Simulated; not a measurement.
Input (PBE0/def2-TZVPD) for Bi⁺ held in the excited quintet state, 6s¹6p³ (the ion's ground configuration is 6s²6p²):

Input:
```yaml
crystal:
  periodic: [false, false, false]
  atoms:
    - {symbol: Bi, position_ang: [0.00000000, 0.00000000, 0.00000000]}
basis:
  gaussian:
    orbitals: def2-TZVPD
hamiltonian:
  xc: {name: PBE0}
total_charge: 1
magnetization: {spin_polarized: true, initial_magnetization: 4}
scf: {lower_state_search: full}
```

End of the output:

```
Functional definition: PBE0
integrals: 0.01 GiB planned
430 factors; their error is unknown
mean field: 0.14 GiB planned
mean field evaluation 1: about -5822.9901 eV, gradient 4.9e0 eV
mean field evaluation 2: about -5823.0392 eV, gradient 3.0e0 eV
mean field evaluation 4: about -5823.0628 eV, gradient 7.1e-2 eV
mean field evaluation 8: about -5823.1716 eV, gradient 5.9e-4 eV
mean field evaluation 16: about -5822.7486 eV, gradient 1.0e1 eV
mean field evaluation 32: about -5823.1716 eV, gradient 1.5e-1 eV
mean field -5823.17157874 eV, -213.9976084313 hartree, gradient 3.6e-5 eV, S^2 6.003110; 2 other end points of the search recorded, 0 dependent functions left out
reference -5823.17160601 eV, -213.9976094335 hartree; 13, 9 occupied and 43, 47 virtual orbitals, 430 factors
Total energy: -5823.17160601 eV, -213.9976094335 hartree
```
